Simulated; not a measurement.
Results of a calculation; reference values are marked as such.
Correlation energies from several functionals, in hartree. Species: Cr [Ar] 3d5 4s1; Tl3+ [Xe] 4f14 5d10; Fr [Rn] 7s1; V22+ 1s1. Code: a radial shooting solver on a logarithmic mesh with Libxc functionals. Model: non-relativistic Kohn-Sham, exchange-only B88, spin-polarised, spherical densities, point nucleus. Every spin shell is full or empty, so the densities are truly spherical. Functionals are evaluated on that one density, not self-consistently.

functional        Cr     Tl3+       Fr        V22+
PW92         -1.9348  -8.3059  -9.0757   -0.061663
PZ           -1.9248  -8.3127  -9.0863   -0.062384
Chachiyo     -1.8982  -8.2171  -8.9792   -0.061350
PBEsol       -1.1334  -5.4684  -6.0015  -0.0086722
OP (B88)    -0.96553  -4.2385  -4.6116           0
revTPSS     -0.99982  -4.9274  -5.4076           0
r2SCAN      -0.99925  -4.9166  -5.4168           0
B95          -1.1519  -6.0827  -6.6723           0
Tao-Mo      -0.92167  -4.7847  -5.2466           0

Run times: 4 timed runs behind this took 0.04 to 0.37 s of wall time each, on one thread (processor not recorded).
